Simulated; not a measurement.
Calculated with an electronic-structure code (gas phase, PBE0-D4/def2-TZVP geometries, no zero-point term in ΔE). CCSD(T)/CBS is the MP2 limit (def2-TZVPP, def2-QZVPP) plus CCSD(T) − MP2 in def2-TZVPP, frozen cores. DFT in def2-TZVPP. B3LYP here is the variant with VWN-RPA as its local correlation; programs differ in this. Each species was taken in one conformer, which may not be the lowest.

Consider the substitution at a C–C bond: `COC(=O)CC#N` + `OCF` → `N#CCOCF` + `COC=O`.

```tsv
level	ΔE (kJ/mol)	difference from CCSD(T)/CBS
PBE-D4	68.9	-0.9
r2SCAN-D4	70.8	1.0
PBE0-D4	72.1	2.3
B3LYP-D4	65.9	-3.9
ωB97X-V	66.7	-3.1
ωB97M-V	68.9	-0.9
B2PLYP	65.6	-4.2
PBE	67.1	-2.7
r2SCAN	70.1	0.3
PBE0	70.4	0.6
B3LYP	63.1	-6.7
HF/def2-TZVPP	61.3	-8.5
MP2/def2-TZVPP	72.9	3.1
SCS-MP2/def2-TZVPP	67.1	-2.7
CCSD/def2-TZVPP	66.6	-3.2
CCSD(T)/def2-TZVPP	66.9	-2.9
HF/def2-QZVPP	61.2	-8.6
MP2/def2-QZVPP	74.5	4.7
SCS-MP2/def2-QZVPP	68.8	-1.0
HF/CBS(def2)	61.2	-8.6
MP2/CBS(def2)	75.8	6.0
CCSD/CBS(def2)	69.6	-0.2
CCSD(T)/CBS	69.8	0
```

Largest T1 diagnostic among the species: 0.015.

From PBE to PBE0 (25 % exact exchange), in def2-TZVPP and without D4, ΔE moves by +3.3 kJ/mol. In def2-TZVPP, CCSD(T) changes the Hartree–Fock value by +5.6 kJ/mol (the triples alone add +0.3 kJ/mol) and MP2 changes it by +11.6 kJ/mol.

CCSD(T)/CBS has its own doubt, a few kJ/mol and more with outer-core shells, so smaller differences from it don't rank the levels.

Wall times of runs on species here (6 to 12 atoms): PBE-D4/def2-TZVPP single point (4 runs), 0.85 to 11 s each on 2 to 4 threads, plus one NVIDIA H100 GPU for one of the runs; PBE0-D4/def2-TZVP vibrational analysis (3 runs), 24 s to 2.5 min each on 2 threads, plus one NVIDIA H100 GPU for one of the runs. They ran on AMD EPYC 7R13 or Arm Neoverse V2 (where recorded). Some hosts and some GPUs were shared, so the times are rough. The program was a development build.
